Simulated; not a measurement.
`C[C](=O)[GaH][SiH3]` + H₂ → `O=[CH][GaH][SiH3]` + CH₄ at 700 K and 1 bar (hydrogenolysis of a C–C bond).

Gas-phase electronic energies from the program, PBE0-D4/def2-TZVP geometries. CCSD(T)/CBS adds triple-zeta CCSD(T) − MP2 to the extrapolated MP2 energy (def2 sets, frozen cores). This one scheme is used for every species. For Ga outer-core shells are correlated without core-valence functions, which leaves a few kJ/mol of doubt a bond. Scalar relativity is left out up to krypton. One conformer a species, not always the lowest.

```
              species  CCSD(T)/CBS energy (Eh)  H − E (kJ/mol)  S (J/(mol·K))
`C[C](=O)[GaH][SiH3]`              -2368.47549           296.0          548.7
                   H₂                 -1.17544            46.8          155.3
  `O=[CH][GaH][SiH3]`              -2329.19824           203.6          488.8
                  CH₄                -40.46206           145.9          224.0
```

H − E and S are ideal-gas, rigid-rotor, harmonic terms from PBE0-D4/def2-TZVP, for one conformer and one mirror image of each species. For small species the MP2-based limit differs from directly extrapolated CCSD(T) by up to some mEh (0.8 for H₂); such offsets cancel only in part. 1 Eh = 2625.50 kJ/mol, R = 8.31446 J/(mol·K).

Question: By hand: ΔE, ΔH, ΔS and ΔG.

Answer: ΔE = (-2329.19824) + (-40.46206) − (-2368.47549) − (-1.17544) = -0.00937 Eh = -24.6 kJ/mol. Δ(H − E) = 203.6 + 145.9 − 296.0 − 46.8 = 6.7, so ΔH = -17.9 kJ/mol. ΔS = 488.8 + 224.0 − 548.7 − 155.3 = 8.8 J/(mol·K). ΔG = -17.9 − 700 × (8.8)/1000 = -24.1 kJ/mol.

Question: By hand: the equilibrium constant, and the temperature at which ΔG would vanish if ΔH and ΔS stayed fixed.

Answer: log₁₀ K = −ΔG/(RT ln 10) = 1.8. ΔH and −TΔS have one sign here, so there is no such temperature.

TΔS isn't small against ΔH here. A doubt of 5 kJ/mol in ΔE shifts log₁₀ K by 0.4 here. Other conformers and mirror images would add mixing entropy, several J/(mol·K) or more a flexible species. Modes under 60 cm⁻¹, often nearly free rotors, make the harmonic entropy too high. These are equilibria of isolated gas molecules and say nothing of rates. Largest T1 diagnostic: 0.017 (customary marks: 0.02 for closed shells, 0.045 for open ones).

ΔS is within the doubt of such terms, so its sign, and with it that verdict, could turn.

Wall times of runs on species here (2 to 12 atoms): PBE0-D4/def2-TZVP vibrational analysis (4 runs), 0.15 s to 4 min each; PBE0-D4/def2-TZVP relaxation (4 runs), 0.15 s to 2.5 min each. They ran on 2 to 4 threads of Arm Neoverse V1 or Arm Neoverse V2 (where recorded). Some hosts were shared, and the program was a development build.
